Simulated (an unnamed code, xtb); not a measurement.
GFN2-xTB against PBE0-D3(BJ) for [TeO3F]−, multiplicity 1. Each level is taken at its own relaxed geometries (xtb for GFN2-xTB; the unnamed code for the rest; where no basis is named, def2-TZVPD with def2 ECPs; DFT functionals carry a dispersion term only where D3 is named).

The structure compared is the lowest at PBE0-D3(BJ) among those that both levels reach and that pass the checks made (modes over 15 cm⁻¹, clear bonding, no singlet with degenerate open orbitals and, where defined, T1 under 0.022 for singlets or 0.03 for open shells and <S²> within 0.1 of the pure value). Its geometry at PBE0-D3(BJ):

```xyz
5

Te     0.0491     0.0851    -0.1358
F     -0.5113    -0.8855     1.4135
O     -0.5559    -0.9629    -1.4528
O      1.8233     0.1228     0.0876
O     -0.8053     1.6404     0.0876
```
Charge -1, spin multiplicity 1.

```csv
quantity,GFN2-xTB,PBE0-D3(BJ),GFN2-xTB − PBE0-D3(BJ)
mean F–Te bond (Å),2.010,1.912,+0.097
mean O–Te bond (Å),1.756,1.789,-0.033
highest mode (cm⁻¹),767,876,-108
harmonic zero-point energy (kcal/mol),5.40,6.37,-0.97
```

The ab initio and DFT runs are restricted. Only some starts were tried; other isomers or loose complexes may lie lower. Modes are matched by rank, not by symmetry. 

PBE0-D3(BJ) is itself an approximate functional, so these are differences between two approximations. Differences are taken before rounding.
Bonds are judged by distance (1.2 times the sum of covalent radii, 1.32 for bridging hydrogen, 1.5 where pieces are held stiffly; atoms across a flat four-ring of two O, N, S or halogen bridges, and doubly bridged s-block atoms, are not joined).
